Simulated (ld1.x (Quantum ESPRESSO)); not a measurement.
# Building the TM potential for actinium (PBE, scalar-relativistic).

The input file (ld1.x (Quantum ESPRESSO) 7.5):

```
&input
   title='Ac', zed=89., rel=1, dft='PBE', iswitch=3,
   config='[Rn] 5f0 6d1 7s1.75 7p0.25',
   nld=4, rlderiv=3.80, eminld=-5.0, emaxld=5.0, deld=0.02
 /
 &inputp
   pseudotype=2, tm=.true., lloc=0,
   nlcc=.false.,
   file_pseudopw='Ac.UPF', file_wfcaegen='ae.wfc', file_wfcncgen='nc.wfc', file_beta='beta', file_chi='chi'
 /
4
6P  2  1   6.00   0.00  3.50  3.50  0.0
6D  3  2   1.00   0.00  3.05  3.05  0.0
5F  4  3   0.00   0.00  1.80  1.80  0.0
6S  1  0   2.00   0.00  2.80  2.80  0.0
 &test
   configts(1)='5f0 6s2 6p6 6d1 7s1.75 7p0.25'
 /
```

Command:

```bash
ld1.x < Ac.in > Ac.out
```

Output (shortened: banner, matrices, multipoles, cross overlaps and the repeated all-electron block are left out):

```
Program LD1 v.7.5
     --------------------------- All-electron run ----------------------------

     Ac
     scalar relativistic calculation

     atomic number is 89.00
     dft =PBE   lsd =0 sic =0 latt =0  beta=0.20 tr2=1.0E-14
     Exchange-correlation= PBE
                           (   1   4   3   4   0   0   0)
     mesh =1289 r(mesh) = 100.62127 a.u. xmin = -7.00 dx = 0.01250
     1 Ry =  13.60569312 eV, c = 137.03599908

     n l     nl                  e(Ry)          e(Ha)          e(eV)
     1 0     1S 1( 2.00)     -7873.5426     -3936.7713   -107125.0050
     2 0     2S 1( 2.00)     -1453.5184      -726.7592    -19776.1251
     2 1     2P 1( 6.00)     -1219.9514      -609.9757    -16598.2838
     3 0     3S 1( 2.00)      -362.4793      -181.2396     -4931.7815
     3 1     3P 1( 6.00)      -297.1022      -148.5511     -4042.2820
     4 0     4S 1( 2.00)       -90.0878       -45.0439     -1225.7073
     4 1     4P 1( 6.00)       -68.7157       -34.3578      -934.9243
     3 2     3D 1(10.00)      -237.6474      -118.8237     -3233.3580
     5 0     5S 1( 2.00)       -19.3395        -9.6697      -263.1273
     5 1     5P 1( 6.00)       -12.8972        -6.4486      -175.4756
     4 2     4D 1(10.00)       -46.2740       -23.1370      -629.5902
     6 0     6S 1( 2.00)        -3.0081        -1.5041       -40.9278
     5 2     5D 1(10.00)        -5.9144        -2.9572       -80.4702
     4 3     4F 1(14.00)       -22.1309       -11.0654      -301.1057
     6 1     6P 1( 6.00)        -1.5033        -0.7517       -20.4538
     5 3     5F 1( 0.00)        -0.0206        -0.0103        -0.2798
     6 2     6D 1( 1.00)        -0.1838        -0.0919        -2.5001
     7 0     7S 1( 1.75)        -0.3047        -0.1523        -4.1450
     7 1     7P 1( 0.25)        -0.0989        -0.0494        -1.3454

     final scf error:  5.5E-15 reached in  30 iterations

     Etot =  -51407.711157 Ry,  -25703.855579 Ha, -699437.542160 eV

     Ekin =   59735.356133 Ry,   29867.678066 Ha,  812740.924136 eV
     Encl = -129522.343313 Ry,  -64761.171657 Ha,-1762241.255691 eV
     Eh   =   19268.844124 Ry,    9634.422062 Ha,  262165.979987 eV
     Exc  =    -889.568101 Ry,    -444.784050 Ha,  -12103.190592 eV

     normalization and overlap integrals

     s(1S/1S) =  1.000000  <r> =   0.0143  <r2> =    0.0003  r(max) =   0.0086
     s(2S/2S) =  1.000000  <r> =   0.0602  <r2> =    0.0043  r(max) =   0.0510
     s(2P/2P) =  1.000000  <r> =   0.0556  <r2> =    0.0038  r(max) =   0.0428
     s(3S/3S) =  1.000000  <r> =   0.1552  <r2> =    0.0276  r(max) =   0.1439
     s(3P/3P) =  1.000000  <r> =   0.1588  <r2> =    0.0293  r(max) =   0.1457
     s(4S/4S) =  1.000000  <r> =   0.3376  <r2> =    0.1286  r(max) =   0.3203
     s(4P/4P) =  1.000000  <r> =   0.3625  <r2> =    0.1492  r(max) =   0.3409
     s(3D/3D) =  1.000000  <r> =   0.1442  <r2> =    0.0243  r(max) =   0.1193
     s(5S/5S) =  1.000000  <r> =   0.7140  <r2> =    0.5696  r(max) =   0.6780
     s(5P/5P) =  1.000000  <r> =   0.8047  <r2> =    0.7266  r(max) =   0.7493
     s(4D/4D) =  1.000000  <r> =   0.3773  <r2> =    0.1639  r(max) =   0.3452
     s(6S/6S) =  1.000000  <r> =   1.5993  <r2> =    2.8569  r(max) =   1.4533
     s(5D/5D) =  1.000000  <r> =   0.9607  <r2> =    1.0494  r(max) =   0.8597
     s(4F/4F) =  1.000000  <r> =   0.3787  <r2> =    0.1688  r(max) =   0.3009
     s(6P/6P) =  1.000000  <r> =   1.9740  <r2> =    4.3872  r(max) =   1.7531
     s(5F/5F) =  1.000003  <r> =   2.1748  <r2> =    7.0074  r(max) =   1.2666
     s(6D/6D) =  1.000000  <r> =   3.5147  <r2> =   14.7311  r(max) =   2.6482
     s(7S/7S) =  1.000000  <r> =   4.3163  <r2> =   21.0173  r(max) =   3.7579
     s(7P/7P) =  1.000000  <r> =   6.2895  <r2> =   45.2691  r(max) =   5.2011

     ------------------------ End of All-electron run ------------------------

     --------------------- Generating NC pseudopotential ---------------------

      Generating local pot.: lloc=0, matching radius rcloc =   2.8000

      Wfc   6P  rcut= 3.530  Using Troullier-Martins method

      Wfc   6D  rcut= 3.038  Using Troullier-Martins method

      Wfc   5F  rcut= 1.797  Using Troullier-Martins method

     ------------------- End of pseudopotential generation -------------------

     Computing logarithmic derivative in   3.78155

       Warning: n=2, l=1 expected 0 nodes, found 1
       Setting wfc to zero for this iteration
       (This warning will only be printed once per wavefunction)

     Computing logarithmic derivative in   3.78155
     Computing the partial wave expansion
       no projector for channel:   0
     R is outside the sphere for l=    1 j= 0.00
     R is outside the sphere for l=    2 j= 0.00
     R is outside the sphere for l=    3 j= 0.00

     ---------------------- Testing the pseudopotential ----------------------

     Ac
     scalar relativistic calculation

     atomic number is 89.00   valence charge is 11.00
     dft =PBE   lsd =0 sic =0 latt =0  beta=0.20 tr2=1.0E-14
     mesh =1289 r(mesh) = 100.62127 xmin = -7.00 dx = 0.01250

     n l     nl             e AE (Ry)        e PS (Ry)    De AE-PS (Ry)
     4 3     5F   1( 0.00)       -0.02056       -0.00617       -0.01439  !
     1 0     6S   1( 2.00)       -3.00814       -2.77687       -0.23127  !
     2 1     6P   1( 6.00)       -1.50332       -1.27326       -0.23006  !
     3 2     6D   1( 1.00)       -0.18376       -0.02344       -0.16032  !
     2 0     7S   1( 1.75)       -0.30465       -0.31627        0.01162  !
     3 1     7P   1( 0.25)       -0.09889       -0.01747       -0.08142  !

     eps = 8.3E-15  iter = 61

     Etot =  -51407.711157 Ry,  -25703.855579 Ha, -699437.542160 eV
     Etotps =   -58.871756 Ry,     -29.435878 Ha,    -800.991046 eV

     Ekin =      13.002670 Ry,       6.501335 Ha,     176.910336 eV
     Encl =    -113.860873 Ry,     -56.930437 Ha,   -1549.156100 eV
     Ehrt =      47.404597 Ry,      23.702299 Ha,     644.972405 eV
     Ecxc =      -7.724594 Ry,      -3.862297 Ha,    -105.098459 eV
     Epseu=       2.306444 Ry,       1.153222 Ha,      31.380772 eV

     ---------------------- End of pseudopotential test ----------------------
```

Generation and configuration tests took about 6.5 s on one core of a shared server CPU.

Transferability test of the new file with ld1.x, input:

```
&input
   title='Ac', zed=89., rel=1, dft='PBE', iswitch=2,
   config='[Rn] 5f0 6d1 7s1.75 7p0.25'
 /
 &test
   file_pseudo='Ac.UPF', nconf=8,
   configts(1)='5f0 6s2 6p6 6d1 7s1.75 7p0.25',
   configts(2)='5f0 6s2 6p6 6d1 7s2 7p0',
   configts(3)='5f0 6s2 6p6 6d1 7s1 7p0',
   configts(4)='5f0 6s2 6p6 6d1 7s0 7p0',
   configts(5)='5f0 6s2 6p5 6d1 7s2 7p0',
   configts(6)='5f0 6s1 6p6 6d1 7s2 7p0',
   configts(7)='5f0 6s2 6p6 6d2 7s0 7p0',
   configts(8)='5f0 6s2 6p6 6d1.5 7s1.5 7p0'
 /
```

```bash
ld1.x < Ac.test.in > Ac.test.out
```

Pseudopotential blocks of its output, shortened (energy terms left out; the distinct warnings before each block abridged to one line each):

```
     Warning: n=2, l=1 expected 0 nodes, found 1
     ---------------------- Testing the pseudopotential ----------------------

     n l     nl             e AE (Ry)        e PS (Ry)    De AE-PS (Ry)
     4 3     5F   1( 0.00)       -0.02056       -0.00617       -0.01439  !
     1 0     6S   1( 2.00)       -3.00814       -2.77687       -0.23127  !
     2 1     6P   1( 6.00)       -1.50332       -1.27326       -0.23006  !
     3 2     6D   1( 1.00)       -0.18376       -0.02344       -0.16032  !
     2 0     7S   1( 1.75)       -0.30465       -0.31627        0.01162  !
     3 1     7P   1( 0.25)       -0.09889       -0.01747       -0.08142  !

     eps = 7.1E-15  iter = 54

     Etot =  -51407.711157 Ry,  -25703.855579 Ha, -699437.542160 eV
     Etotps =   -58.871754 Ry,     -29.435877 Ha,    -800.991020 eV

     ---------------------- End of pseudopotential test ----------------------

          Warning: convergence not achieved
     Warning: n=1, l=0 expected 0 nodes, found 1
     Warning: n=2, l=0 expected 1 nodes, found 0
     Warning: n=3, l=1 expected 1 nodes, found 3
     ---------------------- Testing the pseudopotential ----------------------

     n l     nl             e AE (Ry)        e PS (Ry)    De AE-PS (Ry)
     4 3     5F   1( 0.00)        0.00119        0.00119        0.00000
     1 0     6S   1( 2.00)       -2.98315       -0.00000       -2.98315  !
     2 1     6P   1( 6.00)       -1.47887       -0.00006       -1.47881  !
     3 2     6D   1( 1.00)       -0.16552       -0.00000       -0.16552  !
     2 0     7S   1( 2.00)       -0.28994       -0.00000       -0.28994  !
     3 1     7P   1( 0.00)       -0.08705       -0.08705        0.00000

     eps = 2.1E-01  iter =201

     Etot =  -51407.762214 Ry,  -25703.881107 Ha, -699438.236826 eV
     Etotps =    -4.048573 Ry,      -2.024286 Ha,     -55.083637 eV
     dEtot_ae =      -0.051057 Ry
     dEtot_ps =      54.823181 Ry,   Delta E=     -54.874238 Ry

     ---------------------- End of pseudopotential test ----------------------

          ---------------------- Testing the pseudopotential ----------------------

     n l     nl             e AE (Ry)        e PS (Ry)    De AE-PS (Ry)
     4 3     5F   1( 0.00)       -0.41127       -0.20374       -0.20753  !
     1 0     6S   1( 2.00)       -3.40813       -3.19237       -0.21575  !
     2 1     6P   1( 6.00)       -1.90167       -1.67645       -0.22522  !
     3 2     6D   1( 1.00)       -0.54736       -0.36317       -0.18418  !
     2 0     7S   1( 1.00)       -0.63738       -0.67163        0.03426  !
     3 1     7P   1( 0.00)       -0.37786       -0.27285       -0.10501  !

     eps = 4.6E-15  iter = 17

     Etot =  -51407.302175 Ry,  -25703.651087 Ha, -699431.977668 eV
     Etotps =   -58.478568 Ry,     -29.239284 Ha,    -795.641451 eV
     dEtot_ae =       0.408983 Ry
     dEtot_ps =       0.393186 Ry,   Delta E=       0.015797 Ry

     ---------------------- End of pseudopotential test ----------------------

          ---------------------- Testing the pseudopotential ----------------------

     n l     nl             e AE (Ry)        e PS (Ry)    De AE-PS (Ry)
     4 3     5F   1( 0.00)       -0.89156       -0.76755       -0.12401  !
     1 0     6S   1( 2.00)       -3.90100       -3.78357       -0.11743  !
     2 1     6P   1( 6.00)       -2.38775       -2.24063       -0.14712  !
     3 2     6D   1( 1.00)       -0.98186       -0.83260       -0.14925  !
     2 0     7S   1( 0.00)       -1.02311       -1.15331        0.13020  !
     3 1     7P   1( 0.00)       -0.70823       -0.64144       -0.06679  !

     eps = 7.8E-15  iter = 23

     Etot =  -51406.475331 Ry,  -25703.237666 Ha, -699420.727891 eV
     Etotps =   -57.572123 Ry,     -28.786061 Ha,    -783.308637 eV
     dEtot_ae =       1.235826 Ry
     dEtot_ps =       1.299631 Ry,   Delta E=      -0.063805 Ry

     ---------------------- End of pseudopotential test ----------------------

          ---------------------- Testing the pseudopotential ----------------------

     n l     nl             e AE (Ry)        e PS (Ry)    De AE-PS (Ry)
     4 3     5F   1( 0.00)       -0.64592       -0.32785       -0.31807  !
     1 0     6S   1( 2.00)       -3.66385       -3.33278       -0.33107  !
     2 1     6P   1( 5.00)       -2.11617       -1.80083       -0.31534  !
     3 2     6D   1( 1.00)       -0.67522       -0.43052       -0.24470  !
     2 0     7S   1( 2.00)       -0.72415       -0.74302        0.01887  !
     3 1     7P   1( 0.00)       -0.42828       -0.29932       -0.12897  !

     eps = 6.7E-15  iter = 15

     Etot =  -51405.975018 Ry,  -25702.987509 Ha, -699413.920786 eV
     Etotps =   -57.446787 Ry,     -28.723393 Ha,    -781.603349 eV
     dEtot_ae =       1.736139 Ry
     dEtot_ps =       1.424968 Ry,   Delta E=       0.311171 Ry

     ---------------------- End of pseudopotential test ----------------------

          ---------------------- Testing the pseudopotential ----------------------

     n l     nl             e AE (Ry)        e PS (Ry)    De AE-PS (Ry)
     4 3     5F   1( 0.00)       -0.70882       -0.37624       -0.33258  !
     1 0     6S   1( 1.00)       -3.72601       -3.39302       -0.33300  !
     2 1     6P   1( 6.00)       -2.16146       -1.83525       -0.32621  !
     3 2     6D   1( 1.00)       -0.69185       -0.43358       -0.25827  !
     2 0     7S   1( 2.00)       -0.72847       -0.76350        0.03503  !
     3 1     7P   1( 0.00)       -0.42901       -0.29920       -0.12981  !

     eps = 3.9E-15  iter = 14

     Etot =  -51404.419176 Ry,  -25702.209588 Ha, -699392.752475 eV
     Etotps =   -55.902001 Ry,     -27.951000 Ha,    -760.585469 eV
     dEtot_ae =       3.291981 Ry
     dEtot_ps =       2.969753 Ry,   Delta E=       0.322228 Ry

     ---------------------- End of pseudopotential test ----------------------

          ---------------------- Testing the pseudopotential ----------------------

     n l     nl             e AE (Ry)        e PS (Ry)    De AE-PS (Ry)
     4 3     5F   1( 0.00)       -0.33321       -0.23341       -0.09981  !
     1 0     6S   1( 2.00)       -3.31966       -3.23107       -0.08859  !
     2 1     6P   1( 6.00)       -1.82245       -1.69896       -0.12349  !
     3 2     6D   1( 2.00)       -0.49423       -0.36853       -0.12570  !
     2 0     7S   1( 0.00)       -0.59608       -0.68699        0.09091  !
     3 1     7P   1( 0.00)       -0.35020       -0.27976       -0.07044  !

     eps = 4.2E-15  iter = 24

     Etot =  -51407.206475 Ry,  -25703.603238 Ha, -699430.675610 eV
     Etotps =   -58.165077 Ry,     -29.082538 Ha,    -791.376187 eV
     dEtot_ae =       0.504682 Ry
     dEtot_ps =       0.706677 Ry,   Delta E=      -0.201995 Ry

     ---------------------- End of pseudopotential test ----------------------

          Warning: convergence not achieved
     ---------------------- Testing the pseudopotential ----------------------

     n l     nl             e AE (Ry)        e PS (Ry)    De AE-PS (Ry)
     4 3     5F   1( 0.00)        0.00119        0.00119        0.00000
     1 0     6S   1( 2.00)       -2.95139       -0.00000       -2.95139  !
     2 1     6P   1( 6.00)       -1.45084       -0.00825       -1.44259  !
     3 2     6D   1( 1.50)       -0.14948       -0.00000       -0.14948  !
     2 0     7S   1( 1.50)       -0.27809       -0.00023       -0.27786  !
     3 1     7P   1( 0.00)       -0.08201       -0.08201        0.00000

     eps = 4.3E-01  iter =201

     Etot =  -51407.699073 Ry,  -25703.849536 Ha, -699437.377742 eV
     Etotps =    -3.380199 Ry,      -1.690099 Ha,     -45.989947 eV
     dEtot_ae =       0.012085 Ry
     dEtot_ps =      55.491555 Ry,   Delta E=     -55.479471 Ry

     ---------------------- End of pseudopotential test ----------------------
```
